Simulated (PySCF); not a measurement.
B(H)(OH)(PH2) (BH4OP), SMILES OBP. Atoms are numbered in the order given.

```xyz
7

B     -0.0634    -0.7356     0.4681
H     -0.8445    -1.3104     1.1708
O      1.1494    -1.3113     0.3224
H      1.7539    -0.8323    -0.2510
P     -0.5424     0.9866    -0.2405
H     -1.8028     0.5982    -0.7547
H      0.1512     0.9138    -1.4773
```

Geometry optimised at PBE0-D3(BJ)/def2-TZVP. The values are those of a single conformer.

Calculation: B3LYP/def2-TZVPD run with PySCF.

ESP charges are fitted to the potential on shells at 1.4 to 2.0 van der Waals radii. Atomic charges (e):

```
atom         IAO  meta-Löwdin  ESP fit
----  ----------  -----------  -------
B1          0.11         0.11     0.33
H2          0.00         0.00    -0.05
O3         -0.51        -0.47    -0.58
H4    (withheld)         0.35     0.43
P5    (withheld)        -0.01    -0.25
H6    (withheld)         0.02     0.07
H7    (withheld)         0.00     0.05
```

**Question.** Fill in the missing entries. (Estimate from the structure and the level; the computed values follow.)

**Answer.** 
- H4, IAO: 0.37
- P5, IAO: 0.06
- H6, IAO: 0.00
- H7, IAO: -0.03
